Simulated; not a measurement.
Two members of one family (Series Ta(NH)X3), computed with an electronic-structure code in the gas phase; def2 core potentials for Ta, no spin–orbit coupling. The two geometries come from different levels. Binding counts from free atoms in the multiplicity of their measured ground term, without zero-point energy. Names give formal oxidation states. The structures are stationary points that may keep the symmetry of their start.

First: Ta(NH)F3 (singlet, charge 0, r2SCAN-D4/def2-SVP geometry).

```xyz
6

Ta    0.2798   -0.3243    0.2027
N    -0.7609    0.8820   -0.5503
H    -1.3603    1.5759   -0.9837
F    -0.6102   -1.9833    0.0963
F     0.5489    0.1999    1.9936
F     1.9027   -0.3503   -0.7586
```

```
               level  HOMO (eV)  LUMO (eV)  gap (eV)  binding per atom (eV)
 r2SCAN-D4/def2-TZVP      -7.45      -1.92      5.53                   4.91
r2SCANh-D4/def2-TZVP      -7.99      -1.60      6.39                   4.80
  B3LYP-D4/def2-TZVP      -8.32      -1.48      6.84                   4.84
    PBE0-D4/def2-SVP      -8.55      -1.16      7.39                   4.83
   ωB97M-V/def2-TZVP     -10.88       0.68     11.56                   4.81
```

Metal–donor distances: 1 × N 1.76 Å, 3 × F 1.89 Å.

Second: Ta(NH)(OH)3 (singlet, charge 0, PBE0-D4/def2-SVP geometry).

```xyz
9

Ta   -0.091    0.137   -0.167
N     0.612   -0.893    1.090
H     1.013   -1.483    1.808
O     1.297    1.173   -0.980
H     2.245    1.239   -0.849
O    -1.387    1.298    0.629
H    -1.711    1.414    1.525
O    -0.933   -0.969   -1.481
H    -1.045   -1.916   -1.575
```

Estimate the same table for the second.


```csv
level,HOMO (eV),LUMO (eV),gap (eV),binding per atom (eV)
r2SCAN-D4/def2-TZVP,-6.55,-0.29,6.26,4.46
r2SCANh-D4/def2-TZVP,-7.06,0.04,7.10,4.38
B3LYP-D4/def2-TZVP,-7.38,-0.31,7.07,4.42
PBE0-D4/def2-SVP,-7.62,0.20,7.82,4.38
ωB97M-V/def2-TZVP,-9.96,1.25,11.21,4.41
```

Metal–donor distances: 1 × N 1.77 Å, 3 × O 1.91 Å.

Timing: 18 timed runs behind this (inputs of 6 to 9 atoms) took 1.1 to 70 s of wall time each (median 5.4 s), on 2 to 4 threads of Arm Neoverse V1 or Arm Neoverse V2. For example: PBE0-D4/def2-SVP single point (2 runs, 6 to 9 atoms), 1.1 to 1.6 s each on 2 to 4 threads; PBE0-D4/def2-TZVP single point (2 runs, 6 to 9 atoms), 1.9 to 4.1 s each on 2 to 4 threads; PBE0-D4/def2-SVP relaxation (9 atoms), 12 s on 4 threads; r2SCAN-D4/def2-SVP relaxation (6 atoms), 22 s on 2 threads. Each time covers all that its run computed. The hosts were shared, so the times are rough. The program was a development build.
